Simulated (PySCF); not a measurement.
Isomers of C4H14N2Si2, one GFN2-xTB conformer each. Single-point energies are computed at PBE0/pcSseg-1 (PySCF, gas phase, no added dispersion term), electronic only.

**Question.** Rank them by PBE0/pcSseg-1 energy, lowest first (kcal/mol).
A. `CC(N1[SiH2]N[SiH2]1)(C)C`
B. `[NH2:1][SiH2:2][SiH2:3][NH:4][CH:5]1[CH2:6][CH2:7][CH2:8]1` with H–N1–Si2–Si3 38° and 177°, N1–Si2–Si3–N4 80°, Si2–Si3–N4–C5 178°, Si3–N4–C5–C6 160°, N4–C5–C6–C7 134°, C5–C6–C7–C8 -12°, C6–C7–C8–C5 12°, N4–C5–C8–C7 -133°
C. `[SiH3:1][NH:2][C@H:3]1[CH2:4][CH2:5][N:6]([SiH3:7])[CH2:8]1` with Si1–N2–C3–C4 157°, N2–C3–C4–C5 116°, C3–C4–C5–N6 -21°, C4–C5–N6–Si7 -105°, C5–N6–C8–C3 -43°
D. `[CH3:1][CH2:2][N:3]1[SiH2:4][CH2:5][NH:6][Si@H:7]1[CH3:8]` with C1–C2–N3–Si4 86°, C2–N3–Si4–C5 -179°, N3–Si4–C5–N6 -9°, Si4–C5–N6–Si7 23°, C5–N6–Si7–C8 -145°
E. `[SiH3:1][C@H:2]1[CH2:3][CH2:4][CH2:5][NH:6][N:7]1[SiH3:8]` with Si1–C2–C3–C4 66°, C2–C3–C4–C5 51°, C3–C4–C5–N6 -54°, C4–C5–N6–N7 64°
F. `[CH3:1][C:2]1([Si:3]([NH2:4])([NH2:5])[SiH3:6])[CH2:7][CH2:8]1` with C1–C2–Si3–N4 180°, C2–Si3–N4–H 60° and -166°, C2–Si3–N5–H -72° and 63°

**Answer.** A (0.0), D (1.4), F (24.9), B (43.6), C (44.7), E (74.9).

As drawn, the lowest has a four-membered ring, which the highest lacks; the highest has an N–N linkage and an Si–C bond, which the lowest lacks. Neighbours under 2.5 kcal/mol apart (CC(C)(C)N1[SiH2]N[SiH2]1 and CCN1[SiH2]CN[Si@H]1C; N[SiH2][SiH2]NC1CCC1 and [SiH3]N[C@H]1CCN([SiH3])C1) can change places with a better method, another conformer or zero-point energy. GFN2-xTB itself gives, in the same order: 0.0, 16.7, 61.7, 45.7, 13.1, 49.2. Both levels put the same isomer lowest; measured from each level's own lowest isomer, the values differ by up to 36.8 kcal/mol (CC1([Si](N)(N)[SiH3])CC1: 61.7 against 24.9).

**Question.** Which frontier levels, dipoles and rotational constants go with these structures?

**Answer.** 
```json
{"SMILES": "CC(C)(C)N1[SiH2]N[SiH2]1", "HOMO (eV, PBE0/pcSseg-1)": "-6.43", "LUMO (eV)": "-0.20", "dipole (D)": "0.08", "A, B, C (MHz)": "2213, 1172, 939.1"}
{"SMILES": "CCN1[SiH2]CN[Si@H]1C", "HOMO (eV, PBE0/pcSseg-1)": "-6.43", "LUMO (eV)": "0.66", "dipole (D)": "0.51", "A, B, C (MHz)": "1621, 1419, 860.8"}
{"SMILES": "CC1([Si](N)(N)[SiH3])CC1", "HOMO (eV, PBE0/pcSseg-1)": "-6.83", "LUMO (eV)": "0.33", "dipole (D)": "0.98", "A, B, C (MHz)": "1753, 1059, 915.0"}
{"SMILES": "N[SiH2][SiH2]NC1CCC1", "HOMO (eV, PBE0/pcSseg-1)": "-6.48", "LUMO (eV)": "-0.18", "dipole (D)": "0.58", "A, B, C (MHz)": "3804, 525.8, 499.7"}
{"SMILES": "[SiH3]N[C@H]1CCN([SiH3])C1", "HOMO (eV, PBE0/pcSseg-1)": "-6.25", "LUMO (eV)": "0.41", "dipole (D)": "0.72", "A, B, C (MHz)": "2257, 876.0, 725.8"}
{"SMILES": "[SiH3][C@H]1CCCNN1[SiH3]", "HOMO (eV, PBE0/pcSseg-1)": "-5.91", "LUMO (eV)": "0.42", "dipole (D)": "1.75", "A, B, C (MHz)": "1806, 1211, 959.7"}
```

**Question.** As an exercise, what shares would exp(−E/RT) give at 2000 K from these electronic energies alone (no entropy, no degeneracies)?

**Answer.** RT = 3.974 kcal/mol: CC(C)(C)N1[SiH2]N[SiH2]1 58.4 %, CCN1[SiH2]CN[Si@H]1C 41.5 %, CC1([Si](N)(N)[SiH3])CC1 0.1 %, N[SiH2][SiH2]NC1CCC1 under 0.1 %, [SiH3]N[C@H]1CCN([SiH3])C1 under 0.1 %, [SiH3][C@H]1CCCNN1[SiH3] under 0.1 %.

Run times: 6 timed runs behind this (PBE0/pcSseg-1 NMR shielding; inputs of 22 atoms) took 62 s to 2.6 min of wall time each (median 80 s), on one thread of various Arm Neoverse and Intel Xeon processors (where recorded). Some hosts were shared with other jobs, which can slow a run.
